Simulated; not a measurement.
Values are calculated unless marked as measured or tabulated.
Species: Lr40+. Configuration: [Kr] 4d10 4f14 5s2 5p1. Level of theory: non-relativistic Kohn-Sham, TPSS, spin-polarised, spherical densities, point nucleus; open shells are filled with parallel spins first (spin-orbit coupling, left out, can overturn this in heavy ions); meta-GGA in the generalised Kohn-Sham scheme; relativity is left out, which matters for an element this heavy (a radial shooting solver on a logarithmic mesh with Libxc functionals).

Normalised radial functions P(r) = r R(r), r in bohr:

```
   r/bohr * 4f up, o 5s down, + 5d up (the largest magnitude, 2.03, reaches the edge; | marks zero, & curves that meet)
0.0007237                             &o
0.0009349                             &o
 0.001217                             & o
 0.001585                             & o
 0.002048                             & o
 0.002666                             &  o
 0.003444                             &  o
 0.004485                             &   o
 0.005793                             &   o
 0.007543                             &    o
 0.009822                             &   o
  0.01269                             &  o
  0.01652                             *&
  0.02134                           o * +
  0.02779                        o    *  +
   0.0359                      o      |*  +
  0.04674                      o      | *    +
  0.06086                          o  |  *     +
  0.07862                             |   o  *  +
   0.1024                             |      +  o *
   0.1322                             |+      o         *
   0.1722                     +     o |                       *
   0.2224                +o           |                          *
   0.2896                 o  +        |                        *
   0.3771                             |   o+            *
   0.4872                             |         *       + o
   0.6344                             |   *                &
   0.8195                             |*         o+
    1.067                             *  o+
    1.378                             &+
    1.795                             &
```

4f up: eigenvalue -2018.9 eV, 0 radial nodes, <r> = 0.276 bohr, 90 % of the charge inside 0.417 bohr. 5s down: eigenvalue -1500.3 eV, 4 radial nodes at r = 0.0186, 0.0682, 0.166, 0.357 bohr, <r> = 0.562 bohr, 90 % of the charge inside 0.779 bohr. 5d up (empty): eigenvalue -1300.8 eV, 2 radial nodes at r = 0.136, 0.348 bohr, <r> = 0.579 bohr, 90 % of the charge inside 0.815 bohr.

Run time: the calculation behind this took 0.22 s of wall time on one thread (processor not recorded).
